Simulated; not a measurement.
All-electron atom: neutral nobelium in [Hg] 5f14 6p5 7s2 6f1 (not the ground configuration). Method: Dirac Kohn-Sham, LDA (Slater exchange, Perdew-Wang correlation), spin-unpolarised, spherical densities, finite nucleus; open shells fill j = l - 1/2 first; Fermi nuclear charge, rms radius 5.9 fm (estimated from 0.836 A^(1/3) + 0.57 fm); computed with a radial shooting solver on a logarithmic mesh with Libxc functionals.

Unscreened Slater integrals over Kohn-Sham orbitals (hartree). Large and small components are both included. Empty in this configuration: 6f7/2.

integral,value
"F0(6f5/2,6f5/2)",0.053320
"F2(6f5/2,6f5/2)",0.030341
"F4(6f5/2,6f5/2)",0.020490
"F0(6f5/2,7s1/2)",0.066099
"G3(6f5/2,7s1/2)",0.00054760
"F0(6f5/2,5f7/2)",0.066176
"F2(6f5/2,5f7/2)",0.00067741
"F4(6f5/2,5f7/2)",5.4511e-05
"G2(6f5/2,5f7/2)",2.7258e-05
"G4(6f5/2,5f7/2)",1.9916e-05
"G6(6f5/2,5f7/2)",1.5146e-05
"F0(6f5/2,5f5/2)",0.066177
"F2(6f5/2,5f5/2)",0.00062656
"F4(6f5/2,5f5/2)",4.8640e-05
"G0(6f5/2,5f5/2)",2.8014e-05
"G2(6f5/2,5f5/2)",2.6230e-05
"G4(6f5/2,5f5/2)",1.9104e-05
"F0(6f5/2,6f7/2)",0.053308
"F2(6f5/2,6f7/2)",0.030343
"F4(6f5/2,6f7/2)",0.020493
"G2(6f5/2,6f7/2)",0.030342
"G4(6f5/2,6f7/2)",0.020492
"G6(6f5/2,6f7/2)",0.015254
"F0(7s1/2,7s1/2)",0.27961
"F0(7s1/2,5f7/2)",0.35403
"G3(7s1/2,5f7/2)",0.019770
"F0(7s1/2,5f5/2)",0.35510
"G3(7s1/2,5f5/2)",0.018273
"F0(7s1/2,6f7/2)",0.066041
"G3(7s1/2,6f7/2)",0.00053107
"F0(5f7/2,5f7/2)",0.86410
"F2(5f7/2,5f7/2)",0.42308
"F4(5f7/2,5f7/2)",0.27499
"F6(5f7/2,5f7/2)",0.20156
"F0(5f7/2,5f5/2)",0.87933
"F2(5f7/2,5f5/2)",0.43122
"F4(5f7/2,5f5/2)",0.28057
"G2(5f7/2,5f5/2)",0.43039
"G4(5f7/2,5f5/2)",0.28014
"G6(5f7/2,5f5/2)",0.20547
"F0(5f7/2,6f7/2)",0.066124
"F2(5f7/2,6f7/2)",0.00067922
"F4(5f7/2,6f7/2)",5.8087e-05
"F6(5f7/2,6f7/2)",2.4946e-05
"G0(5f7/2,6f7/2)",3.6456e-05
"G2(5f7/2,6f7/2)",3.3569e-05
"G4(5f7/2,6f7/2)",2.4275e-05
"G6(5f7/2,6f7/2)",1.8410e-05
"F0(5f5/2,5f5/2)",0.89529
"F2(5f5/2,5f5/2)",0.44022
"F4(5f5/2,5f5/2)",0.28685
"F0(5f5/2,6f7/2)",0.066125
"F2(5f5/2,6f7/2)",0.00062894
"F4(5f5/2,6f7/2)",5.2513e-05
"G2(5f5/2,6f7/2)",3.2906e-05
"G4(5f5/2,6f7/2)",2.3668e-05
"G6(5f5/2,6f7/2)",1.7941e-05
"F0(6f7/2,6f7/2)",0.053296
"F2(6f7/2,6f7/2)",0.030344
"F4(6f7/2,6f7/2)",0.020496
"F6(6f7/2,6f7/2)",0.015256

Run time: the calculation behind this took 0.3 s on one thread of Arm Neoverse N1. The host was shared with other jobs, which can slow a run.
